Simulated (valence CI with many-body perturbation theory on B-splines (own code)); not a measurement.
**E1 line list for Lr LXXXIX**

Level of theory: configuration interaction combined with many-body perturbation theory (CI+MBPT): five valence electrons over a frozen Dirac-Fock core [Ne], a basis of 11 s, 11 p, 10 d, 8 f, 5 g, 2 h functions for each j, with the one-electron correlation potential Σ1, the two-electron term Σ2, the three-electron term Σ3, Breit, model QED; selected CI, second order for the rest, scaled by the run's own slope (own B-spline code, finite nucleus).

The last digits are not significant, and no measured levels were compared; by estimate large intervals hold to a few tenths of a per cent, small ones and those within an open d or f shell to about a per cent. Among the levels kept, up to 3600 cm⁻¹ of a level comes from second order outside the variational space, and about a tenth of that is noise between levels of different J, which matters for small intervals.

Lines 51 to 100 of 574 in falling wavelength, among levels below 5009.5 eV, chosen from the strongest by gf and those to the six lowest levels. Wavelengths and rates use the calculated energies. Electric multipoles are in the length gauge, E1 and E2 with the static RPA response of the core. Weak lines are less certain than strong ones. Lines between different terms over intervals too small for the method are left out, as are lines whose strength nearly cancels. Where a level lies close to another of its J and parity, the split of strength between their lines is uncertain. The highest levels of a list are the least certain.

Levels are named by their leading jj configuration (3d3/2^4 stands for four electrons in 3d with j = 3/2), which in mixed levels can hold well under half, so a name can repeat and another be missing. Letters in brackets count levels of one name in rising energy.

```csv
λ vac (nm),Upper,Lower,A (s⁻¹),S (a.u.) with core polarisation,S without
3.576,(3s^2 3p1/2 3p3/2 3d3/2) J=5/2 [a],(3s^2 3p1/2 3p3/2^2) J=3/2,1.73e+09,2.34e-04,2.37e-04
3.567,(3s^2 3p1/2 3p3/2 3d3/2) J=1/2 [a],(3s^2 3p1/2 3p3/2^2) J=3/2,3.90e+08,1.75e-05,1.77e-05
3.564,(3s^2 3p1/2 3p3/2 3d3/2) J=7/2,(3s^2 3p1/2 3p3/2^2) J=5/2,6.30e+09,1.13e-03,1.14e-03
3.562,(3s 3p1/2 3p3/2 3d3/2^2) J=5/2 [e],(3s^2 3p3/2 3d3/2^2) J=7/2,7.91e+10,1.06e-02,1.07e-02
3.513,(3p1/2^2 3p3/2^2 3d3/2) J=7/2,(3s 3p1/2 3p3/2^2 3d3/2) J=9/2,1.69e+11,2.90e-02,2.93e-02
3.503,(3s^2 3p1/2^2 3d3/2) J=3/2,(3s^2 3p1/2^2 3p3/2) J=3/2,2.83e+10,2.41e-03,2.43e-03
3.486,(3s^2 3p1/2 3p3/2 3d3/2) J=1/2 [b],(3s^2 3p1/2 3p3/2^2) J=3/2,1.46e+10,6.11e-04,6.16e-04
3.462,(3s^2 3p1/2 3p3/2 3d3/2) J=3/2 [b],(3s^2 3p1/2 3p3/2^2) J=3/2,7.20e+08,5.90e-05,6.01e-05
3.225,(3p1/2^2 3p3/2^2 3d3/2) J=5/2,(3s 3p1/2 3p3/2^2 3d3/2) J=7/2 [a],8.03e+10,7.97e-03,8.07e-03
3.108,(3s^2 3p1/2 3p3/2 3d3/2) J=1/2 [c],(3s^2 3p1/2 3p3/2^2) J=1/2,8.97e+09,2.66e-04,2.70e-04
3.100,(3s^2 3p1/2 3p3/2 3d3/2) J=5/2 [b],(3s^2 3p1/2 3p3/2^2) J=5/2,8.33e+09,7.34e-04,7.43e-04
3.051,(3s^2 3p1/2 3p3/2 3d3/2) J=3/2 [c],(3s^2 3p1/2 3p3/2^2) J=1/2,3.64e+09,2.04e-04,2.06e-04
2.983,(3s^2 3p1/2 3p3/2 3d3/2) J=5/2 [b],(3s^2 3p1/2 3p3/2^2) J=3/2,1.82e+09,1.43e-04,1.44e-04
2.877,(3s^2 3p1/2 3p3/2 3d3/2) J=3/2 [c],(3s^2 3p1/2 3p3/2^2) J=5/2,1.79e+10,8.41e-04,8.54e-04
2.824,(3s^2 3p1/2 3p3/2 3d3/2) J=1/2 [c],(3s^2 3p1/2 3p3/2^2) J=3/2,1.96e+10,4.35e-04,4.39e-04
2.776,(3s^2 3p1/2 3p3/2 3d3/2) J=3/2 [c],(3s^2 3p1/2 3p3/2^2) J=3/2,2.20e+09,9.28e-05,9.44e-05
1.903,(3s 3p1/2^2 3d5/2^2) J=7/2,(3s^2 3p1/2 3d3/2 3d5/2) J=5/2 [c],3.87e+11,1.05e-02,1.06e-02
1.770,(3s^2 3p1/2 3p3/2 3d5/2) J=3/2 [a],(3s^2 3p1/2 3p3/2^2) J=1/2,1.08e+10,1.19e-04,1.20e-04
1.762,(3s 3p1/2^2 3d5/2^2) J=9/2,(3s^2 3p1/2 3d3/2 3d5/2) J=7/2 [a],1.61e+11,4.35e-03,4.38e-03
1.762,(3s^2 3p1/2 3p3/2 3d5/2) J=7/2 [a],(3s^2 3p1/2 3p3/2^2) J=5/2,5.64e+09,1.22e-04,1.23e-04
1.750,(3s 3p1/2^2 3d3/2 3d5/2) J=7/2 [b],(3s 3p1/2^2 3p3/2 3d3/2) J=5/2 [b],8.53e+11,1.81e-02,1.82e-02
1.727,(3s 3p1/2^2 3d5/2^2) J=5/2,(3s 3p1/2^2 3p3/2 3d5/2) J=3/2 [b],5.05e+11,7.70e-03,7.76e-03
1.725,(3s^2 3p3/2^2 3d5/2) J=1/2,(3s^2 3p3/2^3) J=3/2,8.08e+11,4.10e-03,4.13e-03
1.723,(3s 3p1/2^2 3d5/2^2) J=9/2,(3s 3p1/2^2 3p3/2 3d5/2) J=7/2 [b],3.59e+11,9.06e-03,9.14e-03
1.721,(3s^2 3p1/2 3d5/2^2) J=3/2,(3s^2 3p1/2 3p3/2 3d5/2) J=1/2,8.66e+11,8.72e-03,8.80e-03
1.710,(3s^2 3p1/2 3p3/2 3d5/2) J=3/2 [a],(3s^2 3p1/2 3p3/2^2) J=5/2,1.32e+11,1.31e-03,1.32e-03
1.709,(3s 3p1/2^2 3d5/2^2) J=7/2,(3s^2 3p1/2 3d3/2 3d5/2) J=5/2 [b],1.04e+12,2.05e-02,2.07e-02
1.706,(3s^2 3p1/2 3d5/2^2) J=9/2,(3s^2 3p1/2 3p3/2 3d5/2) J=7/2 [b],2.48e+12,6.08e-02,6.13e-02
1.705,(3s^2 3p1/2 3d5/2^2) J=7/2,(3s^2 3p1/2 3p3/2 3d5/2) J=5/2 [b],2.60e+12,5.10e-02,5.14e-02
1.705,(3s^2 3p3/2 3d3/2 3d5/2) J=3/2 [a],(3s^2 3p3/2^2 3d3/2) J=1/2,5.06e+11,4.96e-03,5.00e-03
1.705,(3s^2 3p1/2 3d5/2^2) J=5/2,(3s^2 3p1/2 3p3/2 3d5/2) J=3/2 [b],9.86e+11,1.45e-02,1.46e-02
1.698,(3s^2 3p3/2 3d3/2 3d5/2) J=9/2 [a],(3s^2 3p3/2^2 3d3/2) J=7/2,3.48e+11,8.40e-03,8.47e-03
1.698,(3s^2 3p1/2 3p3/2 3d5/2) J=5/2 [a],(3s^2 3p1/2 3p3/2^2) J=5/2,8.09e+11,1.17e-02,1.18e-02
1.691,(3s^2 3p1/2 3d3/2 3d5/2) J=7/2 [a],(3s^2 3p1/2 3p3/2 3d3/2) J=7/2,3.84e+11,7.32e-03,7.39e-03
1.690,(3s 3p1/2^2 3p3/2 3d5/2) J=3/2 [a],(3s^2 3p1/2 3p3/2 3d3/2) J=3/2 [a],5.03e+11,4.79e-03,4.83e-03
1.688,(3s^2 3p3/2 3d3/2 3d5/2) J=3/2 [a],(3s^2 3p3/2^2 3d3/2) J=3/2 [a],4.84e+11,4.60e-03,4.63e-03
1.686,(3s 3p1/2^2 3d3/2 3d5/2) J=7/2 [a],(3s 3p1/2^2 3p3/2 3d3/2) J=7/2,1.88e+11,3.55e-03,3.57e-03
1.685,(3s^2 3p1/2 3d3/2 3d5/2) J=5/2 [c],(3s^2 3p1/2 3p3/2 3d3/2) J=3/2 [c],1.74e+12,2.47e-02,2.49e-02
1.683,(3s 3p1/2 3p3/2^2 3d5/2) J=3/2 [b],(3s 3p1/2 3p3/2^3) J=5/2,9.05e+11,8.52e-03,8.60e-03
1.683,(3s^2 3p3/2 3d3/2 3d5/2) J=1/2 [a],(3s^2 3p3/2^2 3d3/2) J=1/2,7.80e+11,3.67e-03,3.70e-03
1.682,(3s 3p1/2^2 3d5/2^2) J=3/2,(3s 3p1/2^2 3p3/2 3d5/2) J=3/2 [b],5.04e+11,4.73e-03,4.77e-03
1.681,(3s 3p1/2^2 3d3/2 3d5/2) J=3/2 [b],(3s 3p1/2^2 3p3/2 3d3/2) J=1/2 [b],4.79e+11,4.49e-03,4.53e-03
1.679,(3s 3p1/2^2 3d5/2^2) J=9/2,(3s 3p1/2^2 3p3/2 3d5/2) J=7/2 [a],1.79e+12,4.18e-02,4.21e-02
1.677,(3s 3p1/2^2 3d5/2^2) J=7/2,(3s^2 3p1/2 3d3/2 3d5/2) J=5/2 [a],8.02e+11,1.49e-02,1.51e-02
1.674,(3s 3p1/2^2 3d5/2^2) J=3/2,(3s 3p1/2^2 3p3/2 3d5/2) J=1/2,7.51e+11,6.96e-03,7.02e-03
1.674,(3s^2 3p1/2 3p3/2 3d5/2) J=3/2 [a],(3s^2 3p1/2 3p3/2^2) J=3/2,1.15e+12,1.06e-02,1.07e-02
1.673,(3s^2 3p1/2 3d5/2^2) J=5/2,(3s^2 3p1/2 3p3/2 3d5/2) J=7/2 [b],5.13e+11,7.11e-03,7.17e-03
1.672,(3s^2 3p3/2 3d3/2 3d5/2) J=5/2 [a],(3s^2 3p3/2^2 3d3/2) J=5/2,4.23e+11,5.85e-03,5.90e-03
1.670,(3s^2 3p3/2 3d3/2 3d5/2) J=5/2 [b],(3s^2 3p3/2^2 3d3/2) J=5/2,5.15e+11,7.11e-03,7.17e-03
1.670,(3s 3p1/2 3p3/2^2 3d5/2) J=3/2 [c],(3s 3p1/2 3p3/2^3) J=1/2,5.31e+11,4.88e-03,4.92e-03
```

Timing: the calculation behind this took 2.5 min on one thread of Arm Neoverse V1. The host was shared with other jobs.
